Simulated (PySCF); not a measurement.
# CsAt: frontier orbitals

PBE at R = 3.476 Å; Cs def2-SVP with ECP46, At def2-SVP with ECP60; scalar-relativistic core potentials (PySCF 2.14). State: ¹Σ⁺ (singlet), closed shell. Only the outer orbitals are listed, counted within each symmetry, core potentials removing the inner ones.

```json
{"orbital": "4σ", "occ.": "2", "ε (eV)": "-27.43", "on Cs (%)": "100", "main shells (%)": "100 Cs s"}
{"orbital": "5σ", "occ.": "2", "ε (eV)": "-16.19", "on Cs (%)": "3", "main shells (%)": "97 At s"}
{"orbital": "3π", "occ.": "2", "ε (eV)": "-14.02", "on Cs (%)": "100", "main shells (%)": "100 Cs p"}
{"orbital": "3π", "occ.": "2", "ε (eV)": "-14.02", "on Cs (%)": "100", "main shells (%)": "100 Cs p"}
{"orbital": "6σ", "occ.": "2", "ε (eV)": "-13.80", "on Cs (%)": "97", "main shells (%)": "97 Cs p"}
{"orbital": "7σ", "occ.": "2", "ε (eV)": "-4.31", "on Cs (%)": "11", "main shells (%)": "89 At p"}
{"orbital": "4π", "occ.": "2", "ε (eV)": "-4.04", "on Cs (%)": "5", "main shells (%)": "95 At p"}
{"orbital": "4π", "occ.": "2", "ε (eV)": "-4.04", "on Cs (%)": "5", "main shells (%)": "95 At p"}
{"orbital": "8σ", "occ.": "0", "ε (eV)": "-1.86", "on Cs (%)": "97", "main shells (%)": "87 Cs s, 9 Cs p"}
{"orbital": "5π", "occ.": "0", "ε (eV)": "-0.51", "on Cs (%)": "100", "main shells (%)": "80 Cs p, 20 Cs d"}
{"orbital": "5π", "occ.": "0", "ε (eV)": "-0.51", "on Cs (%)": "100", "main shells (%)": "80 Cs p, 20 Cs d"}
```

Which are the highest filled and the lowest empty level, where do they sit, and how wide is the gap?

Highest filled 4π at -4.04 eV (in %: 95 At p); lowest empty 8σ at -1.86 eV (in %: 87 Cs s, 9 Cs p); the gap at PBE is 2.18 eV.

* bond order (Mayer): 0.80
* ⟨S²⟩: 0.000
* charge on Cs (Mulliken, basis-dependent): 0.57
* charge on Cs (Löwdin, basis-dependent): 0.31
* dipole moment (positive dipole means Cs(−)At(+)): -11.22 D
* polarisability along the bond: 130.2 bohr³
* polarisability across the bond: 65.4 bohr³

These are scalar-relativistic numbers at best; spin–orbit coupling would shift them, the dissociation energy most.
